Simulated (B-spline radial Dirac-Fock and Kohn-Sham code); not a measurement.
**Subshell cross sections of Br⁷⁺, photon energy 2000 eV**

System: bromine as Br⁷⁺ in the configuration [Ar] 3d10.

Input file task.json (cfg lists n, l and occupation; rrms is the nuclear radius in fm):

```json
{"items": [{
  "Z": 35,
  "q": 7,
  "cfg": [[1, 0, 2], [2, 0, 2], [2, 1, 6], [3, 0, 2], [3, 1, 6], [3, 2, 10]],
  "A": 79,
  "rrms": 4.1629,
  "do": ["binding", "quiet", "photo", "scan"],
  "hv": [21.22, 114.0, 147.0, 172.0, 190.0, 786.0, 800, 2000, 3130.0, 6650.0, 9251.7, 42500.0, 80000, 100000, 150000, 200000]
}]}
```

Launch: `python xray_run.py task.json out`

Level of theory: the independent-particle Dirac-Slater model, thresholds from Dirac-Fock; an atomic code on a B-spline grid. The asymmetry parameter β is from the dipole term alone. Kinetic energies are from the vacuum level.

The last column is dσ/dΩ = σ/(4π) · [1 + β P₂(cos θ)] at θ = 90° from the polarisation vector of linearly polarised light.

```
  subshell  electrons  binding (eV)  kinetic (eV)  σ (kb)     β  dσ/dΩ (kb/sr)
   L1 (2s)          2        1914.1         85.86    65.3  2.00            ≈ 0
L2 (2p1/2)          2        1723.8         276.2     112  1.31           3.08
L3 (2p3/2)          4        1677.1         322.9     215  1.35           5.55
   M1 (3s)          2         382.0        1618.0    12.6  2.00            ≈ 0
M2 (3p1/2)          2         315.1        1684.9    12.4  1.54          0.226
M3 (3p3/2)          4         308.1        1691.9    23.6  1.57          0.408
M4 (3d3/2)          4         191.7        1808.3    5.95  1.03          0.229
M5 (3d5/2)          6         190.7        1809.3    8.64  1.01          0.339
```

Branching ratios of the spin-orbit partners (statistical value in brackets): 2p 1.91 (2.00), 3p 1.91 (2.00), 3d 1.45 (1.50).

Values without a named source are computed, but for edge energies of neutral atoms, which are taken from tables.
